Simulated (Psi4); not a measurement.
The aim was a calculation of BeF$_{2}$, singlet, at a GFN2-xTB geometry (such geometries of metal compounds can be far from the true shape) with HF/def2-SVP run with Psi4.

The Psi4 input:
```
memory 2 GB

molecule mol {
0 1
Be    0.00000000    0.00000000    0.00000000
Ff    -0.00000000   -0.00000000   -1.36953917
F     0.00000000    0.00000000    1.36953917
}

set basis def2-svp
set reference rhf

energy('scf')
print_variables()
```

It wrote (shortened):

```
Traceback (most recent call last):
  File "psi4", line 375, in <module>
  File "<string>", line 15, in <module>
  File "site-packages/psi4/driver/molutil.py", line 285, in geometry
  File "site-packages/qcelemental/molparse/from_string.py", line 277, in from_string
  File "site-packages/qcelemental/molparse/from_arrays.py", line 97, in from_input_arrays
  File "site-packages/qcelemental/molparse/from_arrays.py", line 356, in from_arrays
  File "site-packages/qcelemental/molparse/from_arrays.py", line 678, in validate_and_fill_nuclei
  File "site-packages/qcelemental/molparse/nucleus.py", line 301, in reconcile_nucleus
  File "site-packages/qcelemental/molparse/nucleus.py", line 167, in offer_element_symbol
  File "site-packages/qcelemental/periodic_table.py", line 185, in to_Z
  File "site-packages/qcelemental/periodic_table.py", line 93, in _resolve_atom_to_key
  File "site-packages/qcelemental/periodic_table.py", line 84, in resolve_eliso

qcelemental.exceptions.NotAnElementError: Ff

Printing out the relevant lines from the Psithon --> Python processed input file:
    from psi4.driver.wrapper_database import database, db, DB_RGT, DB_RXN
    from psi4.driver.wrapper_autofrag import auto_fragments
    psi4_io = core.IOManager.shared_object()
    core.set_memory_bytes(2000000000)

--> mol = geometry("""
    0 1
    Be    0.00000000    0.00000000    0.00000000
    Ff    -0.00000000   -0.00000000   -1.36953917
    F     0.00000000    0.00000000    1.36953917
    ""","mol")

!--------------------------------!
!                                !
!  Ff                            !
!                                !
!--------------------------------!
```

Problem. Why isn't this the intended calculation, and what should change?

Solution. The element symbol of atom 2 was typed as Ff. The program stops before any SCF cycle: `qcelemental.exceptions.NotAnElementError: Ff`. Mend: type F.
```diff
 0 1
-Be    0.00000000    0.00000000    0.00000000
-Ff    -0.00000000   -0.00000000   -1.36953917
-F     0.00000000    0.00000000    1.36953917
+  Be    0.000000    0.000000    0.000000
+  F    -0.000000   -0.000000   -1.369539
+  F     0.000000    0.000000    1.369539
 }
```
The mended run converges to -213.48513 Eh.
